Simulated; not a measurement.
Results of a calculation; reference values are marked as such.
Effect of the nuclear size on neutral astatine, [Hg] 6p5. Code: a radial shooting solver on a logarithmic mesh with Libxc functionals. Model: Dirac Kohn-Sham, LDA (Slater exchange, Perdew-Wang correlation), spin-unpolarised, spherical densities, finite nucleus; open shells fill j = l - 1/2 first; Fermi nuclear charge, rms radius 5.5391 fm. The rms radius is varied about that value; shifts are against it.

rms radius (fm)  total energy shift (eV)  density at nucleus (e/bohr^3)  1s1/2 shift (meV)  2s1/2 shift (meV)  6s1/2 shift (meV)  6p1/2 shift (meV)  6p3/2 shift (meV)  7s1/2 (empty) shift (meV)
4.7304                             -47.8                      3.758e+06             -18900              -2960              -5.52              0.216              0.422                     -0.449
5.0904                             -27.0                       3.63e+06             -10700              -1670              -3.12              0.122              0.239                     -0.254
5.5391                                 0                      3.489e+06              0.000              0.000              0.000              0.000              0.000                      0.000
5.7994                              16.2                      3.414e+06               6420               1000               1.87             -0.073             -0.143                      0.152
6.8076                              82.7                      3.165e+06              32700               5120               9.54             -0.371             -0.731                      0.775

Slopes of the eigenvalues against <r^2> in GHz/fm^2, as finite differences over the two radii next to the reference (eigenvalue slopes, not the field-shift constants of lines): 1s1/2 536000, 2s1/2 83800, 6s1/2 156, 6p1/2 -6.11, 6p3/2 -12.0, 7s1/2 (empty) 12.7.

Time and hardware: 5 timed runs behind this took 0.18 to 0.22 s of wall time each (median 0.18 s), on one thread (processor not recorded).
